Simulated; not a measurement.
Species: neutral krypton. Configuration: [Kr].

All-electron calculation, non-relativistic Kohn-Sham, LDA (Slater exchange, Perdew-Wang correlation), spin-polarised, spherical densities, point nucleus. Program: a radial shooting solver on a logarithmic mesh with Libxc functionals.

Energy parts (hartree):
part                       energy
total                 -2750.13331
kinetic                2747.81055
electron-nucleus      -6577.85247
Hartree                1171.71257
exchange-correlation    -91.80397

Orbitals (lengths in bohr, moments of r in powers of bohr):
| orbital | occ. | eigenvalue (hartree) | <r> | <r^4> |
|---|---|---|---|---|
| 1s | 2 | -509.9831 | 0.04250 | 0.00001485 |
| 2s | 2 | -66.28586 | 0.1881 | 0.002975 |
| 2p | 6 | -60.01725 | 0.1620 | 0.002045 |
| 3s | 2 | -9.31501 | 0.5427 | 0.1812 |
| 3p | 6 | -7.08645 | 0.5462 | 0.2050 |
| 3d | 10 | -3.07393 | 0.5543 | 0.3043 |
| 4s | 2 | -0.82045 | 1.599 | 14.04 |
| 4p | 6 | -0.34626 | 1.950 | 36.62 |

The highest occupied level is 4p at -9.422 eV. The electron density at the nucleus is 3.215e+04 e/bohr^3. Summed over all electrons, <r^2> = 39.60 bohr^2, which gives a Langevin (diamagnetic) susceptibility term of -31.4 x 10^-6 cm^3/mol. Virial ratio -V/T = 2.00085. The density falls to 0.001 e/bohr^3 at r = 4.04 bohr.

Time and hardware: the run behind this took 0.17 s on one thread (processor not recorded).
